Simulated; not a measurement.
One change: `C[Si](O)(Cl)C#N` becomes `C[Si](F)(Cl)C#N`.

PBE0-D4/def2-TZVP geometries, multiplicity 1. Each molecule was computed in one conformer, which needn't be the lowest.

```json
{"property": "size of the dipole moment (ωB97M-V/def2-TZVPP) / D", "`C[Si](O)(Cl)C#N`": "2.99"}
{"property": "HOMO–LUMO gap (B3LYP/def2-TZVPP) / eV", "`C[Si](O)(Cl)C#N`": "8.28"}
{"property": "LUMO energy (B3LYP/def2-TZVPP) / eV", "`C[Si](O)(Cl)C#N`": "-0.97"}
{"property": "HOMO energy (B3LYP/def2-TZVPP) / eV", "`C[Si](O)(Cl)C#N`": "-9.25"}
{"property": "HOMO–LUMO gap (ωB97M-V/def2-TZVPP) / eV", "`C[Si](O)(Cl)C#N`": "13.06"}
{"property": "LUMO energy (PBE0/def2-TZVPP) / eV", "`C[Si](O)(Cl)C#N`": "-0.74"}
```

Question: What does the change do to each property? (Best estimate.)

Answer: the program gave:
```json
{"property": "size of the dipole moment (ωB97M-V/def2-TZVPP) / D", "`C[Si](F)(Cl)C#N`": "3.58", "shift": "0.59"}
{"property": "HOMO–LUMO gap (B3LYP/def2-TZVPP) / eV", "`C[Si](F)(Cl)C#N`": "8.32", "shift": "0.04"}
{"property": "LUMO energy (B3LYP/def2-TZVPP) / eV", "`C[Si](F)(Cl)C#N`": "-1.23", "shift": "-0.26"}
{"property": "HOMO energy (B3LYP/def2-TZVPP) / eV", "`C[Si](F)(Cl)C#N`": "-9.55", "shift": "-0.30"}
{"property": "HOMO–LUMO gap (ωB97M-V/def2-TZVPP) / eV", "`C[Si](F)(Cl)C#N`": "13.19", "shift": "0.13"}
{"property": "LUMO energy (PBE0/def2-TZVPP) / eV", "`C[Si](F)(Cl)C#N`": "-1.02", "shift": "-0.28"}
```

Dipoles are sizes alone; their direction can turn.

B3LYP here is the variant with VWN-RPA as its local correlation; programs differ in this.

Positive LUMOs are unbound, so they and the gaps depend on the basis.

Wall times of runs on species here (9 to 10 atoms): PBE0-D4/def2-TZVPP single point (2 runs), 3.6 to 5.5 s each on 2 to 4 threads; B97M-V/def2-TZVPP single point, 12 s on 2 threads; PBE0-D4/def2-TZVP relaxation (2 runs), 25 to 36 s each on 2 to 4 threads, plus one NVIDIA H100 GPU for one of the runs; PBE0-D4/def2-TZVP vibrational analysis, 1.8 min on one NVIDIA H100 GPU, with 2 threads. They ran on AMD EPYC 7R13 or Arm Neoverse V2. The hosts and some GPUs were shared with other jobs. The program was a development build.
